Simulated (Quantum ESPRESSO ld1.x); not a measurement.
Fm2+, configuration [Rn] 5f12. All-electron calculation, scalar-relativistic Kohn-Sham, BLYP, spin-unpolarised, spherical densities, point nucleus. Program: ld1.x of Quantum ESPRESSO 7.5.

X-ray form factor f0, the Fourier transform of the density (f0(0) = 98):

| sin(theta)/lambda (1/angstrom) | f0 (electrons) |
|---|---|
| 0.05 | 97.043 |
| 0.1 | 94.350 |
| 0.15 | 90.377 |
| 0.2 | 85.684 |
| 0.25 | 80.765 |
| 0.3 | 75.968 |
| 0.4 | 67.402 |
| 0.5 | 60.385 |
| 0.6 | 54.636 |
| 0.8 | 45.739 |
| 1 | 39.159 |
| 1.25 | 32.913 |
| 1.5 | 27.892 |
| 2 | 20.256 |

The run behind this took 0.8 s on one thread of Intel Xeon at 2.6 GHz. The host was shared with other jobs.
